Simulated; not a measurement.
Species: Rf. Configuration: [Rn] 5f14 6d1 7s2 7p1 (not the ground configuration). Calculated with a radial shooting solver on a logarithmic mesh with Libxc functionals: scalar-relativistic Kohn-Sham, PBE, spin-polarised, spherical densities, finite nucleus; open shells are filled with parallel spins first (spin-orbit coupling, left out, can overturn this in heavy ions); Fermi nuclear charge, rms radius 5.95 fm (estimated from 0.836 A^(1/3) + 0.57 fm).

Normalised radial functions P(r) = r R(r), r in bohr:

r	7s up
0.001829	0.0444
0.002538	0.0492
0.003524	0.0517
0.004931	0.0496
0.006845	0.0402
0.009579	0.0203
0.0133	-0.0099
0.01846	-0.0455
0.02583	-0.0724
0.03586	-0.0651
0.05018	-0.0060
0.06965	0.0764
0.09669	0.0990
0.1353	-0.0082
0.1878	-0.1358
0.2628	-0.0612
0.3649	0.1591
0.5065	0.1425
0.7088	-0.1763
0.9839	-0.3006
1.377	0.0169
1.911	0.4568
2.653	0.6492
3.713	0.5178
5.154	0.2531
7.212	0.0690
10.01	0.0101
13.9	0.0006

7s up: eigenvalue -7.659 eV, 6 radial nodes at r = 0.0121, 0.0514, 0.133, 0.288, 0.597, 1.36 bohr, <r> = 3.15 bohr, 90 % of the charge inside 4.61 bohr.

Cost: the calculation behind this took 0.6 s (wall time) on one thread (processor not recorded).
